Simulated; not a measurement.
Reactions of GaH4N (`[NH2][GaH2]`).

Program: an electronic-structure code. Geometries: PBE0-D4/def2-TZVP. ΔE: electronic, gas phase. CBS: MP2 limit from def2 TZ/QZ plus the TZ coupled-cluster correction, frozen cores. This one scheme is used for every species, atoms too. DFT in def2-TZVPP. Open shells (•) are unrestricted, without spin–orbit coupling. For Ga, Ge, Se outer-core shells are correlated without core-valence functions, so the limit isn't a true one: a few kJ/mol of doubt a bond, and 10 to 20 or more in all where bonds break to atoms. Scalar relativity is left out up to krypton. One conformer a species, not always the lowest. Close contacts that the SMILES don't draw, and that count in the energies: Cl···Al 2.60 Å in `O[B]([AlH2])CCl`; Ga···O 2.10 Å in `[CH3][Al]([OH])[Se][GaH2]`.

```csv
reaction,CCSD(T)/CBS(def2) (kJ/mol)
`[NH2][GaH2]` + `[CH3]`• → `[NH2][GaH]`• + CH₄,-100
`[NH2][GaH2]` + `C=CNC` → `C=C[NH][GaH2]` + CH₃NH₂,2
`[NH2][GaH2]` + `O[B]([AlH2])CCl` → `[NH2][GaH][CH2]Cl` + `O[BH][AlH2]`,42
`[NH2][GaH2]` + `B1CN1` → `[GaH2][N]1BC1` + NH₃,-15
`[NH2][GaH2]` + `N#CO` → `N#C[O][GaH2]` + NH₃,-48
`[NH2][GaH2]` + `[CH3][Al]([OH])[SeH]` → `[CH3][Al]([OH])[Se][GaH2]` + NH₃,?
`[NH2][GaH2]` + H• → `[NH2][GaH]`• + H₂,?
`[NH2][GaH2]` + silanol → `[SiH3][O][GaH2]` + NH₃,?
`[NH2][GaH2]` + `[GaH2][GeH3]` → `[GaH2][GaH2]` + `[NH2][GeH3]`,60
```

Task: Fill in the missing values. (Estimate.)

Result: Computed: `[NH2][GaH2]` + `[CH3][Al]([OH])[SeH]` → `[CH3][Al]([OH])[Se][GaH2]` + NH₃: -99.7 kJ/mol; `[NH2][GaH2]` + H• → `[NH2][GaH]`• + H₂: -87.9 kJ/mol; `[NH2][GaH2]` + silanol → `[SiH3][O][GaH2]` + NH₃: -30.2 kJ/mol.

Largest T1 diagnostic: 0.016, for `[NH2][GaH]`•.

Wall times of runs on species here (2 to 11 atoms): PBE0-D4/def2-TZVPP single point (23 runs), 0.05 to 7 s each on 2 to 4 threads, plus one NVIDIA H100 GPU for one of the runs; PBE0-D4/def2-TZVP vibrational analysis (22 runs), 0.15 s to 3.2 min each on 2 to 4 threads, plus one NVIDIA H100 GPU for one of the runs. They ran on various AMD EPYC, Arm Neoverse and Intel Xeon processors (where recorded). Some hosts and some GPUs were shared with other jobs. The program was a development build.
